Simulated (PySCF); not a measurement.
# Finite-field polarisability of Rn⁺ (radon, charge +1)

[Xe] 4f14 5d10 6s2 6p5, 2P determinant. All numbers are calculated (PySCF 2.14, a scalar-relativistic core potential, in aug-cc-pVDZ-PP with ECP60MDF (5s4p3d, 32 functions)). Frozen: 5s2 5p6 5d10. Energy changes in a uniform field (μhartree):

| axis | F (au) | HF | MP2 | CCSD | CCSD(T) |
| --- | --- | --- | --- | --- | --- |
| x | 0.0031 | -96.877 | -97.148 | -97.340 | -97.440 |
| x | 0.0062 | -387.531 | -388.618 | -389.388 | -389.788 |
| y | 0.003 | -99.975 | -100.989 | -101.419 | -101.563 |
| y | 0.006 | -399.951 | -404.016 | -405.740 | -406.313 |

By symmetry the remaining axis equals y.

**Question.** Derive α along x at CCSD(T) from the two fields.

**Answer.** With ΔE = −αF²/2 − γF⁴/24, α = −(16 ΔE(F) − ΔE(2F))/(6F²) = 20.28 bohr³.

**Question.** And the mean polarisability at each level?

**Answer.** The components xx, yy, zz at CCSD(T) are 20.28, 22.57, 22.57, the third axis being equal by symmetry to one of the two computed. Means: HF 21.53, MP2 21.70, CCSD 21.78, CCSD(T) 21.81 bohr³.

Spin-orbit coupling, absent here, splits the open shell strongly.

A double-zeta set is small for polarisabilities.
